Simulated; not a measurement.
Species: neutral chlorine. Configuration: [Ne] 3s2 3p5 (the NIST ground configuration). Method: scalar-relativistic Kohn-Sham, LDA (Slater exchange, VWN5 correlation), spin-unpolarised, spherical densities, finite nucleus; Fermi nuclear charge, rms radius 3.3654 fm; computed with a radial shooting solver on a logarithmic mesh with Libxc functionals.

Radial electron density D(r) = 4 pi r^2 rho(r):

r (bohr),D(r) (e/bohr)
0.006056,1.248
0.006994,1.609
0.008142,2.093
0.009403,2.668
0.01086,3.380
0.01254,4.249
0.01448,5.294
0.01673,6.531
0.01932,7.962
0.02231,9.578
0.02577,11.35
0.02976,13.20
0.03437,15.06
0.03969,16.78
0.0462,18.29
0.05336,19.25
0.06163,19.61
0.07117,19.30
0.08219,18.35
0.09492,16.93
0.1096,15.36
0.1266,14.03
0.1462,13.37
0.1689,13.62
0.195,14.79
0.2252,16.55
0.2601,18.28
0.3028,19.29
0.3497,18.89
0.4039,16.98
0.4664,13.89
0.5387,10.30
0.6221,7.066
0.7184,4.839
0.8297,3.837
0.9582,3.812
1.107,4.230
1.278,4.551
1.476,4.448
1.705,3.882
1.984,2.973
2.292,2.060
2.647,1.278
3.057,0.7085
3.53,0.3482
4.077,0.1501
4.708,0.05581
5.438,0.01756
6.28,0.004565
7.252,0.0009548
8.376,0.0001558

D(r) has 3 maxima, at r = 0.0621, 0.313, 1.33 bohr, and minima at 0.151, 0.892 bohr, inside which lie 2.17, 10.37 electrons.

Time and hardware: the run behind this took 0.06 s of wall time on one thread of AMD EPYC 7R43. The host was shared, so the time is rough.
